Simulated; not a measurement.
Reactions of H5NSn (`[NH2][SnH3]`).

Computed with an electronic-structure code on PBE0-D4/def2-TZVP structures; ΔE is electronic, products minus reactants. CBS: MP2 limit from def2 TZ/QZ plus the TZ coupled-cluster correction, frozen cores. This one scheme is used for every species. def2 core potentials past Kr. For I, Sn outer-core shells are correlated without core-valence functions, which leaves a few kJ/mol of doubt a bond. Each species was taken in one conformer, which may not be the lowest.

Order these by ΔE at CCSD(T)/CBS, lowest first. (Estimate.)
A. `[NH2][SnH3]` + `OBO` → `OB[O][SnH3]` + NH₃
B. `[NH2][SnH3]` + `N[SiH](O)F` → `N[SiH](F)[O][SnH3]` + NH₃
C. `[NH2][SnH3]` + HI → `[SnH3][I]` + NH₃
D. `[NH2][SnH3]` + `[AlH2][SH]` → `[AlH2][S][SnH3]` + NH₃
E. `[NH2][SnH3]` + `C=C(O)O` → `OC(O)=[CH][SnH3]` + NH₃

C (-1.33 eV), D (-0.85 eV), B (-0.55 eV), A (-0.45 eV), E (-0.11 eV).

Largest T1 diagnostic: 0.014, for `OB[O][SnH3]`.

Wall times of runs on species here: PBE0-D4/def2-TZVP vibrational analysis (8 runs), 3.6 s to 2.3 min each. They ran on 2 to 4 threads of AMD EPYC 7R13 or Arm Neoverse V1 (where recorded). Some shared hosts; development build.
